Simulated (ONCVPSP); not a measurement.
Before and after: ONCV potential for polonium (Po)

ONCVPSP 4.0.1 input, shortened (lines: element, Z, core and valence counts, functional; n l f; lmax; l rc ep ncon nbas qcut; lloc lpopt rc5 dvloc0; l nproj debl; icmod fcfact rcfact), PBE, scalar-relativistic:

```
  Po 84.00   12    3        4      upf
    1    0    2.00
    2    0    2.00
    2    1    6.00
    3    0    2.00
    3    1    6.00
    3    2   10.00
    4    0    2.00
    4    1    6.00
    4    2   10.00
    4    3   14.00
    5    0    2.00
    5    1    6.00
    5    2   10.00
    6    0    2.00
    6    1    4.00
    2
    0    1.85    0.00    3    8    3.30
    1    2.55    0.00    5    8    2.60
    2    1.40    0.00    3    8   13.00
    4    2    1.05    2.00
    0    1    3.30
    1    2    2.00
    2    3    2.10
    1    0.45    0.00
```

All-electron outer shells of the reference configuration (PBE, scalar-relativistic, ld1.x):

```tsv
shell	level (eV)	outermost node (bohr)	outermost maximum (bohr)
5s	-171.91	0.43	0.76
5p	-106.19	0.47	0.83
5d	-33.23	0.50	0.99
6s	-16.91	0.96	1.79
6p	-5.62	1.11	2.30
```

Change: p: debl 0.55.

Cutoffs: the cutoffs (Ha) at which the residual kinetic energy of the hardest occupied pseudo-wave falls to 1 and 0.1 mHa per electron; they do not see the model core or the augmentation charge, which bear on the density cutoff. Errors are all-electron minus pseudo energies relative to the spin-unpolarised reference configuration.

**Question.** What does the change do?

**Answer.** The potential gets neither clearly harder nor softer (39 Ha and 59 Ha → 39 Ha and 59 Ha); both files keep a bound ghost (s); the lowest positive-energy flag moves from p at 48.6 eV to p at 28.3 eV; the errors of the 4 common tests hardly move; the range in which the p phases agree narrows (upper end 2.5 → 1.0).

| quantity | base | changed |
| --- | --- | --- |
| cutoff, loose | 39 Ha | 39 Ha |
| cutoff, tight | 59 Ha | 59 Ha |
| bound ghosts | s | s |
| GHOST(+) flags under 300 eV | p at 48.6 eV | p at 28.3 eV |
| error for 5d10 6s2 6p3, meV [ΔE 9.21 eV] | -4.5 | -4.8 |
| error for 5d10 6s2 6p2, meV [ΔE 26.21 eV] | -14 | -15 |
| error for 5d10 6s2 6p1, meV [ΔE 51.71 eV] | -32 | -33 |
| error for 5d10 6s1 6p4, meV [ΔE 21.36 eV] | -6.3 | -6.2 |
| s: phases at 1.88 bohr within 0.05 rad from the reference energy up to (Ha; the scan ends near 5) | 1.8 | 1.8 |
| p: phases at 2.58 bohr within 0.05 rad from the reference energy up to (Ha; the scan ends near 5) | 2.5 | 1.0 |
| d: phases at 1.42 bohr within 0.05 rad from the reference energy up to (Ha; the scan ends near 5) | to the end of the scan | to the end of the scan |
| rms error of d²Exc/dni dnj with the model core, mHa | 0.55 | 0.55 |

 A true bound ghost makes a file unfit for plane-wave use even where its test errors are small: the radial tests pick states by their node count and pass the ghost by.

The phases are scanned on a grid, which can step over a narrow ghost, so a range of agreement may be shorter than given.

Timing: of two timed runs behind this, the shorter needed 5.7 s of wall time and the longer 5.8 s, on one thread (processor not recorded).
